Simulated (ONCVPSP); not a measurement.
## cerium (Ce): ONCV pseudisation with PBE, fully relativistic reference atom.

The input file (ONCVPSP 4.0.1):

```
# ATOM AND REFERENCE CONFIGURATION
# atsym  z   nc   nv     iexc    psfile
  Ce 58.00    9    5        4      upf
#
#   n    l    f
    1    0    2.00
    2    0    2.00
    2    1    6.00
    3    0    2.00
    3    1    6.00
    3    2   10.00
    4    0    2.00
    4    1    6.00
    4    2   10.00
    4    3    1.00
    5    0    2.00
    5    1    6.00
    5    2    1.50
    6    0    1.50
#
# PSEUDOPOTENTIAL AND OPTIMIZATION
# lmax
    3
#
#   l,   rc,      ep,       ncon, nbas, qcut
    0    2.10    0.00    3    8    7.20
    1    2.80    0.00    3    5    4.10
    2    4.00    0.00    4    8    3.20
    3    1.60    0.00    3    8   10.50
#
# LOCAL POTENTIAL
# lloc, lpopt,  rc(5),   dvloc0
    4    5    1.20    0.00
#
# VANDERBILT-KLEINMAN-BYLANDER PROJECTORs
# l, nproj, debl
    0    2    2.40
    1    3    0.70
    2    2    3.20
    3    2    1.90
#
# MODEL CORE CHARGE
# icmod, fcfact, rcfact
    0    0.00    0.00
#
# LOG DERIVATIVE ANALYSIS
# epsh1, epsh2, depsh
   -3.00    5.00    0.02
#
# OUTPUT GRID
# rlmax, drl
    6.00    0.01
#
# TEST CONFIGURATIONS
# ncnf
    4
# nvcnf
#   n    l    f
    5
    4    3    1.00
    5    0    2.00
    5    1    6.00
    5    2    1.00
    6    0    2.00
#
    5
    4    3    1.00
    5    0    2.00
    5    1    6.00
    5    2    1.00
    6    0    1.00
#
    5
    4    3    1.00
    5    0    2.00
    5    1    6.00
    5    2    1.00
    6    0    0.00
#
    5
    4    3    1.00
    5    0    2.00
    5    1    6.00
    5    2    2.00
    6    0    1.00
#
```

Command:

```bash
oncvpspr.x < Ce.dat > Ce.out
```

The program printed (shortened: citation, most of the input echo, consistency checks and plot data are left out):

```
ONCVPSP  (Optimized Norm-Conservinng Vanderbilt PSeudopotential)
relativistic version 4.0.1

#   n    l    f        energy (Ha)
    1    0    2.00    -1.4786154D+03
    2    0    2.00    -2.3661943D+02
    2    1    6.00    -2.0697601D+02    -2.2338846D+02
    3    0    2.00    -5.0927957D+01
    3    1    6.00    -4.2102716D+01    -4.5328059D+01
    3    2   10.00    -3.1625267D+01    -3.2317802D+01
    4    0    2.00    -1.0280346D+01
    4    1    6.00    -7.5080959D+00    -8.2007807D+00
    4    2   10.00    -3.9739892D+00    -4.0953590D+00
    4    3    1.00    -1.6144798D-01    -1.7358596D-01
    5    0    2.00    -1.4589494D+00
    5    1    6.00    -7.9438669D-01    -8.9441886D-01
    5    2    1.50    -9.1213535D-02    -9.8146015D-02
    6    0    1.50    -1.2707051D-01

Reference configufation results
  iterations    27
  all-electron total energy (Ha)   -8.86516869D+03

Begin loop to  construct optimized pseudo wave functions
and semi-local pseudopoentials for all angular momenta

Calculating optimized projector #   1

 for l=   0

    Fraction of norm inside rc  0.877353
    Optimizing pswf for qcut=   7.20 a_B^-1,  ecut=  25.89 Ha
    Residual kinetic energy error=  1.66D-08 Ha
 ERROR pspot:  first pseudo wave function has node,          program will stop
 ERROR pspot: try changing psp parameters for this l
```

The run stopped because the optimised pseudo-wave of the first projector has a node, so the radial equation cannot be inverted for a potential.

The run took about 0.21 s on one core of a shared server CPU.
